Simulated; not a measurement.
Isolated molecules relaxed with PBE0-D4/def2-TZVP; ΔE leaves out vibrations. CCSD(T)/CBS adds triple-zeta CCSD(T) − MP2 to the extrapolated MP2 energy (def2 sets, frozen cores). DFT in def2-TZVPP. def2 core potentials past Kr. For W outer-core shells are correlated without core-valence functions, which leaves a few kJ/mol of doubt a bond. Scalar relativity is left out up to krypton. One conformer a species, not always the lowest.

Consider the redistribution: `[CH3][W](=[O])(=[O])[Cl]` + `C[O][Zn][CH3]` → `[CH3][W]([CH3])(=[O])=[O]` + `C[O][Zn][Cl]`.

**Question.** Is it downhill or uphill in electronic energy at CCSD(T)/CBS, and by how much? (Best estimate.)

**Answer.** The program gave: Uphill: ΔE = +8.2 kJ/mol.

**Question.** What do these levels give: B97M-V, r2SCANh-D4, B2PLYP, r2SCANh, HF/def2-TZVPP, HF/CBS(def2)? (Estimate.)

**Answer.** Computed: B97M-V 18.3, r2SCANh-D4 15.1, B2PLYP 19.9, r2SCANh 15.2, HF/def2-TZVPP -18.5, HF/CBS(def2) -22.6 kJ/mol.

Largest T1 diagnostic among the species: 0.023, so the coupled-cluster value is less sure than usual.

At CCSD(T), def2-SVP lies +10.8 kJ/mol from the extrapolated value and def2-TZVPP +4.9 kJ/mol. From PBE to PBE0 (25 % exact exchange), in def2-TZVPP and without D4, ΔE moves by −9.8 kJ/mol.

Wall-clock times of runs on species here (7 to 11 atoms): PBE0-D4/def2-TZVPP single point (4 runs), 3.1 to 9 s each on 2 to 4 threads; CCSD(T)/def2-TZVPP single point (2 runs), 6.7 to 6.9 min each on 4 threads. They ran on various AMD EPYC and Arm Neoverse processors. The hosts were shared, and the program was a development build.
